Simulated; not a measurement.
Consider the isomerisation: `C[SiH2]C(=N)N` → `NC(N)=C[SiH3]`.

Computed with an electronic-structure code on PBE0-D4/def2-TZVP structures; ΔE is electronic, products minus reactants. CCSD(T)/CBS is the MP2 limit (def2-TZVPP, def2-QZVPP) plus CCSD(T) − MP2 in def2-TZVPP, frozen cores. Functionals use def2-TZVPP. B3LYP here is the variant with VWN-RPA as its local correlation; programs differ in this. Each species was taken in one conformer, which may not be the lowest.

`C[SiH2]C(=N)N`:

Cartesian coordinates in Å:
```
C 0.761 1.852 -0.606
Si -0.487 0.481 -0.742
C 0.008 -0.955 0.401
N 1.266 -1.126 0.542
N -0.986 -1.740 0.919
H 0.573 2.636 -1.342
H 0.738 2.296 0.391
H 1.758 1.438 -0.768
H -0.579 -0.050 -2.129
H -1.858 0.930 -0.350
H 1.487 -1.931 1.135
H -1.927 -1.389 0.944
H -0.754 -2.443 1.604
```

`NC(N)=C[SiH3]`:

```xyz
13

N    -1.780    1.227    0.078
C    -0.561    0.591   -0.075
N     0.422    1.473   -0.481
C    -0.376   -0.731    0.151
Si    1.224   -1.614    0.208
H    -1.985    1.912   -0.635
H    -2.552    0.604    0.249
H     0.373    2.376   -0.032
H     1.354    1.089   -0.470
H    -1.279   -1.313    0.321
H     1.347   -2.468    1.424
H     2.356   -0.636    0.224
H     1.458   -2.510   -0.962
```

| level | ΔE (kJ/mol) |
| --- | --- |
| r2SCAN-D4 | 28.2 |
| B3LYP | 30.7 |
| HF/CBS(def2) | 24.9 |
| MP2/CBS(def2) | 28.3 |

Question: What does CCSD(T)/CBS give? (Estimate.)

Answer: The calculation gave: +30.5 kJ/mol. The listed levels differ from it by -2.3, 0.2, -5.6, -2.2 kJ/mol.

Largest T1 diagnostic among the species: 0.013.

From PBE to PBE0 (25 % exact exchange), in def2-TZVPP and without D4, ΔE moves by −5.2 kJ/mol. In def2-TZVPP, CCSD(T) changes the Hartree–Fock value by +7.1 kJ/mol (the triples alone add +1.2 kJ/mol) and MP2 changes it by +4.8 kJ/mol.

CCSD(T)/CBS has its own doubt, a few kJ/mol and more with outer-core shells, so smaller differences from it don't rank the levels.

Wall times of runs on species here (13 atoms): PBE0-D4/def2-TZVPP single point (2 runs), 3.1 to 3.3 s each; r2SCAN-D4/def2-TZVPP single point (2 runs), 5 to 6 s each; MP2/def2-QZVPP single point (2 runs), 29 to 31 s each; PBE0-D4/def2-TZVP relaxation (2 runs), 41 to 44 s each; CCSD(T)/def2-TZVPP single point (2 runs), 3.7 to 4.1 min each. They ran on 4 threads of Arm Neoverse V1. The hosts were shared, so the times are rough. The program was a development build.
